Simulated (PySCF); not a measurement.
One of the candidates below gave these computed data.

All candidates are C3H13OPSi2.

| technique | computed result |
| --- | --- |
| Polarisability | 126.9 au [PBE0/def2-SVPD] |
| 1H NMR | chemical shifts (computed TMS as zero) by class: 3.71 (1 H), 3.57 (1 H), 3.27 (3 H), 1.27 (2 H), 0.27 (3 H), 0.13 (3 H) ppm [GIAO HF/pcSseg-1] |
| XPS | Si2p3/2 106.0, Si2p3/2 106.5, P2p3/2 135.9, C1s 290.1, C1s 290.2, C1s 292.2, O1s 537.6, Si1s 1845.7, Si1s 1846.3, P1s 2149.4 eV [ΔSCF SCAN, pcX-2 on the ionised atom, pcseg-1 elsewhere, spin-free X2C, 2p3/2 from a spin–orbit splitting computed afterwards within the 2p shell] |
| Valence photoelectron | vertical ionisation energy: 8.56 eV [ΔSCF PBE0/def2-SVPD] |
| NMR, other nuclei | isotropic shieldings of nuclei other than C and H, by class: 349 (1 O), 371 (1 Si), 457 (1 Si), 605 (1 P) ppm [GIAO HF/pcSseg-1] |
| UV, strongest line | among the 10 lowest singlet transitions: S5 at 6.49 eV (191 nm, f = 0.122) [TDDFT PBE0/def2-SVPD] |
| UV, first state | lowest singlet excitation: 5.77 eV (215 nm, f = 0.080) [TDDFT PBE0/def2-SVPD] |
| Triplet | lowest triplet excitation (Tamm–Dancoff): 4.95 eV [TDA PBE0/def2-SVPD] |
| Rotational structure | rotational constants A, B, C: 1.347, 1.098, 0.804 GHz [PBE0-D3(BJ)/def2-SVP] |
| 13C NMR | chemical shifts (computed TMS as zero) by class: 48.1 (1 C), -0.7 (1 C), -10.0 (1 C) ppm [GIAO HF/pcSseg-1] |

Gas-phase values; electronic properties from PySCF, density fitting. Levels stand in brackets. The structure is a single PBE0-D3(BJ)/def2-SVP conformer in the gas phase; no vibrational or solvent corrections. Each NMR value is the plain mean over a class of atoms that symmetry, rotation or inversion makes alike.

Task: Which candidate is it?
A. `CCC[Si@H](P)O[SiH3]`
B. `CC(C)O[Si@@H]([SiH3])P`
C. `CC[Si@@]([SiH3])(P)OC`
D. `CO[Si@@](C)(P)[SiH2]C`
E. `CC(C)[SiH2][Si@@H](O)P`

Result: D. It is `CO[Si@@](C)(P)[SiH2]C`. Numbering: `[CH3:1][O:2][Si@@:3]([CH3:4])([PH2:5])[SiH2:6][CH3:7]`. 3 carbons fall into 3 classes; from least to most shielded: methoxy carbon [C1] (48.1 ppm), Si-methyl carbon [C4] (-0.7 ppm), Si-methyl carbon [C7] (-10.0 ppm). Hydrogen classes from least to most shielded: 1 H on an SiH2 silicon, Si6 (3.71 ppm), 1 H on an SiH2 silicon, Si6 (3.57 ppm), 3 H on a methoxy carbon, C1 (3.27 ppm, a mean of values up to 0.6 ppm apart in this geometry), 2 H on a three-coordinate phosphorus, P5 (1.27 ppm, a mean of values up to 0.7 ppm apart in this geometry), 3 H on an Si-methyl carbon, C4 (0.27 ppm, a mean of values up to 0.9 ppm apart in this geometry), 3 H on an Si-methyl carbon, C7 (0.13 ppm, a mean of values up to 0.7 ppm apart in this geometry). The other shieldings belong to: 349 ppm, silyl ether oxygen [O2]; 371 ppm, oxygen-bound silicon [Si3]; 457 ppm, SiH2 silicon [Si6]; 605 ppm, three-coordinate phosphorus [P5]. The core levels belong to: Si2p3/2 106.0 eV, SiH2 silicon [Si6]; Si2p3/2 106.5 eV, oxygen-bound silicon [Si3]; P2p3/2 135.9 eV, three-coordinate phosphorus [P5]; C1s 290.1 eV, Si-methyl carbon [C4]; C1s 290.2 eV, Si-methyl carbon [C7]; C1s 292.2 eV, methoxy carbon [C1]; O1s 537.6 eV, silyl ether oxygen [O2]; Si1s 1845.7 eV, SiH2 silicon [Si6]; Si1s 1846.3 eV, oxygen-bound silicon [Si3]; P1s 2149.4 eV, three-coordinate phosphorus [P5]. The first electron is taken from the HOMO, whose largest Löwdin shares are 0.38 on the three-coordinate phosphorus, 0.17 on the oxygen-bound silicon, 0.17 on the SiH2 silicon and 0.07 on the silyl ether oxygen. The optimised geometry has point group C1 and is an asymmetric top.

The others, at the same levels:
- `CCC[Si@H](P)O[SiH3]` fails: its computed 13C shifts are 19.3 (1 C), 16.5 (1 C), 15.8 (1 C) ppm, core binding energies are Si2p3/2 107.0, Si2p3/2 107.5, P2p3/2 136.1, C1s 290.0, C1s 290.6, C1s 290.7, O1s 537.6, Si1s 1846.9, Si1s 1847.4, P1s 2149.6 eV and 1H shifts are 4.69 (1 H), 4.43 (3 H), 1.59 (2 H), 1.08 (3 H), 0.90 (1 H), 0.88 (1 H), 0.71 (1 H), 0.33 (1 H) ppm.
- `CC(C)[SiH2][Si@@H](O)P` fails: its computed 13C shifts are 21.2 (1 C), 18.5 (1 C), 8.3 (1 C) ppm, core binding energies are Si2p3/2 105.9, Si2p3/2 106.8, P2p3/2 136.1, C1s 290.0, C1s 290.3, C1s 290.4, O1s 538.3, Si1s 1845.7, Si1s 1846.6, P1s 2149.6 eV and 1H shifts are 4.94 (1 H), 3.38 (1 H), 3.31 (1 H), 1.51 (2 H), 1.31 (3 H), 1.14 (3 H), 1.01 (1 H), 0.50 (1 H) ppm.
- `CC(C)O[Si@@H]([SiH3])P` fails: its computed 13C shifts are 61.8 (1 C), 26.0 (1 C), 24.4 (1 C) ppm, core binding energies are Si2p3/2 106.4, Si2p3/2 106.8, P2p3/2 136.1, C1s 290.6, C1s 290.6, C1s 292.2, O1s 537.6, Si1s 1846.1, Si1s 1846.7, P1s 2149.7 eV and 1H shifts are 4.84 (1 H), 3.37 (3 H), 2.96 (1 H), 1.38 (2 H), 1.26 (3 H), 1.18 (3 H) ppm.
- `CC[Si@@]([SiH3])(P)OC` fails: its computed 13C shifts are 48.5 (1 C), 7.7 (1 C), 7.4 (1 C) ppm, core binding energies are Si2p3/2 106.2, Si2p3/2 106.5, P2p3/2 136.0, C1s 290.1, C1s 290.8, C1s 292.3, O1s 537.7, Si1s 1845.9, Si1s 1846.4, P1s 2149.5 eV and 1H shifts are 3.36 (3 H), 3.27 (3 H), 1.36 (2 H), 0.74 (3 H), 0.71 (1 H), 0.60 (1 H) ppm.

Each candidate is one conformer, not necessarily the lowest. Dipoles, sizes and rotational constants follow the conformer. The torsions of the flexible species, by atom-mapped SMILES:
- `[CH3:1][O:2][Si@@:3]([CH3:4])([PH2:5])[SiH2:6][CH3:7]`: C1–O2–Si3–C4 70°, O2–Si3–Si6–C7 -172°, H–P5–Si3–O2 174°, H–P5–Si3–O2 80°
- `[CH3:1][CH2:2][CH2:3][Si@H:4]([PH2:5])[O:6][SiH3:7]`: C1–C2–C3–Si4 -179°, C2–C3–Si4–P5 -58°, C3–Si4–O6–Si7 102°, H–P5–Si4–C3 -167°, H–P5–Si4–C3 -72°
- `[CH3:1][CH:2]([CH3:3])[SiH2:4][Si@@H:5]([OH:6])[PH2:7]`: C1–C2–Si4–Si5 171°, C2–Si4–Si5–O6 48°, H–O6–Si5–Si4 180°, H–P7–Si5–Si4 62°, H–P7–Si5–Si4 -32°
- `[CH3:1][CH:2]([CH3:3])[O:4][Si@@H:5]([SiH3:6])[PH2:7]`: C1–C2–O4–Si5 70°, C2–O4–Si5–Si6 38°, H–P7–Si5–O4 -83°, H–P7–Si5–O4 -177°
- `[CH3:1][CH2:2][Si@@:3]([SiH3:4])([PH2:5])[O:6][CH3:7]`: C1–C2–Si3–Si4 -60°, C2–Si3–O6–C7 72°, H–P5–Si3–C2 -76°, H–P5–Si3–C2 -170°

Cost: 12 timed runs behind this (inputs of 20 atoms) needed 21 s to 7.7 min of wall time each (median 2.9 min), on one thread of various AMD EPYC, Arm Neoverse and Intel Xeon processors. Of these: HF/pcSseg-1 NMR shielding (5 runs), 21 to 49 s each; PBE0-D3(BJ)/def2-SVP geometry optimisation, 3.1 min; TDDFT PBE0/def2-SVPD, 4.6 min. Each time covers all that its run computed. The hosts were shared, so the times are rough.
